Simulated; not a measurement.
Values are calculated unless marked as measured or tabulated.
As8+, configuration [Ne] 3s1.75 3p6 3d7 4f0.25 (fractional occupations, a model configuration). Level of theory: scalar-relativistic Kohn-Sham, PW91, spin-polarised, spherical densities, finite nucleus; open shells are filled with parallel spins first; Fermi nuclear charge, rms radius 4.0968 fm (a radial shooting solver on a logarithmic mesh with Libxc functionals).

Local quantities along the radius. ELF = 1/(1 + alpha^2) is the electron localisation function; alpha = (tau - tau_W)/tau_unif compares the Pauli kinetic energy density with that of the uniform gas (summed over spins). tau is taken from the large components.

r (bohr)    ELF    alpha
0.003821  1.000  0.02103
0.004976  0.999  0.02303
0.006479  0.999  0.02618
0.008437  0.999  0.03115
0.01099   0.998  0.03927
0.01431   0.997  0.05324
0.01863   0.994  0.07911
0.02426   0.983   0.1316
0.03158   0.942   0.2485
0.04113   0.785   0.5229
0.05355   0.464    1.074
0.06973   0.296    1.541
0.0908    0.418    1.181
0.1182    0.686   0.6769
0.154     0.797   0.5051
0.2005    0.678   0.6894
0.261     0.303    1.517
0.3399    0.296    1.541
0.4426    0.650   0.7332
0.5763    0.782   0.5286
0.7504    0.706   0.6452
0.9771    0.386    1.263
1.272     0.046    4.574
1.657     0.003    17.22
2.157     0.003    18.42
2.809     0.001    26.39
3.658     0.000    67.30
4.763     0.000    381.4

On this mesh the ELF has minima near r = 0.070, 0.30 bohr, which separate the shells, and maxima near 0.15 (0.80), 0.58 (0.78).

The calculation behind this took 0.18 s of wall time on one thread (processor not recorded).
